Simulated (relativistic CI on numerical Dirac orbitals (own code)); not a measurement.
## Md3+ (5f12) in a crystal field

Calculated by Dirac-Coulomb-Breit CI, KLI orbitals optimised for each configuration, a model potential for QED, valence Slater integrals scaled by 0.8, one configuration in a parametric crystal field (own radial code).

Field parameters in Wybourne normalisation; cubic f-shell fields have B⁴₄ = √(5/14) B⁴₀ and B⁶₄ = −√(7/2) B⁶₀. The field is a parameter set, without covalency.

S and J are read from ⟨S²⟩ = S(S + 1) and ⟨J²⟩ = J(J + 1) of each level; they are not fictitious spins.

Oh, B40 = -2600, B60 = -290 cm⁻¹, the lowest 10 levels:

```csv
E (cm⁻¹),Degeneracy,Irrep,S,J
0.0,2,E,0.98,5.99
59.0,3,T2,0.98,6.00
326,1,A2,0.98,6.00
546,3,T2,0.98,5.99
603,3,T1,0.97,5.96
616,1,A1,0.97,5.91
3630,1,A1,0.75,4.12
3658,3,T1,0.74,4.06
3663,2,E,0.74,4.01
4200,3,T2,0.75,4.01
```

D3d, B20 = -3060, B40 = 720, B43 = -3620, B60 = -1070, B63 = -1960, B66 = -1970 cm⁻¹, the lowest 16 levels:

```
E (cm⁻¹)  Degeneracy  Irrep     S     J
     0.0           1     A1  0.97  5.93
    35.1           1     A2  0.97  5.93
     249           2      E  0.98  5.99
     455           2      E  0.98  5.96
     555           1     A1  0.98  5.96
    1697           1     A2  0.98  5.97
    1700           2      E  0.97  5.90
    1855           2      E  0.97  5.90
    1908           1     A1  0.96  5.85
    3912           2      E  0.73  4.03
    4461           1     A2  0.75  4.14
    4489           1     A1  0.76  4.11
    4496           2      E  0.76  4.19
    5354           1     A1  0.77  4.22
    5357           2      E  0.77  4.10
   13896           1     A1  0.64  2.08
```

D3d, B20 = 1450, B40 = -970, B43 = 3220, B60 = 1760, B63 = -510, B66 = -20 cm⁻¹, the lowest 10 levels:

```csv
E (cm⁻¹),Degeneracy,Irrep,S,J
0.0,1,A1,0.98,5.94
125,2,E,0.98,5.96
227,1,A2,0.98,5.95
305,2,E,0.98,5.98
673,1,A1,0.98,5.99
1052,2,E,0.98,5.99
1195,1,A1,0.97,5.94
1224,1,A2,0.98,5.98
1470,2,E,0.98,5.98
3550,1,A1,0.73,4.10
```

The next free-ion level lies 3408 cm⁻¹ above the lowest; the field splits the ground level into components whose J stays near 6 as long as their spread is small against that gap.

Levels of this model without a field, named by their leading LS term (the scale mimics covalency, so terms lie below those of the real free ion): 3H_6 0, 3F_4 3408, 1D_2 13543, 3H_5 15203, 3F_4 18875, 3F_3 19830, 3P_2 29710, 3P_0 30182 cm⁻¹.
